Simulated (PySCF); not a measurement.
Ga2(mu-Cl)2(H)4 (Cl₂Ga₂H₄), SMILES [Cl][GaH2].[GaH2][Cl] (of the two monomers; the molecule is their bridged dimer), neutral, multiplicity 1. Atoms are numbered in the order given.

```xyz
8

Ga     0.0000    -1.7060     0.0027
Ga     0.0000     1.7060     0.0027
Cl    -1.6896     0.0000    -0.0056
H      0.0000    -2.3218    -1.4256
H      0.0000    -2.3073     1.4372
Cl     1.6896     0.0000    -0.0056
H      0.0000     2.3218    -1.4256
H      0.0000     2.3073     1.4372
```

Geometry: B3LYP-D3(BJ)/def2-SVP. The isomer is the one that the SMILES or the coordinates give; other isomers of the formula were not compared.

Calculation: PBE/def2-TZVP run with PySCF.

ESP charges are fitted to the potential on shells at 1.4 to 2.0 van der Waals radii. Atomic charges (e):

```csv
atom,Mulliken,ESP fit,Löwdin,meta-Löwdin
Ga1,0.36,…,-0.14,0.29
Ga2,0.36,…,-0.14,0.29
Cl3,-0.27,…,0.31,-0.21
H4,-0.05,…,-0.08,-0.04
H5,-0.05,…,-0.08,-0.04
Cl6,-0.27,…,0.31,-0.21
H7,-0.05,…,-0.08,-0.04
H8,-0.05,…,-0.08,-0.04
```

Question: Fill in the missing entries. (The exact figures need the calculation; the answer reports its results.)

Answer: 
- Ga1, ESP fit: 0.47
- Ga2, ESP fit: 0.47
- Cl3, ESP fit: -0.21
- H4, ESP fit: -0.13
- H5, ESP fit: -0.13
- Cl6, ESP fit: -0.21
- H7, ESP fit: -0.13
- H8, ESP fit: -0.13
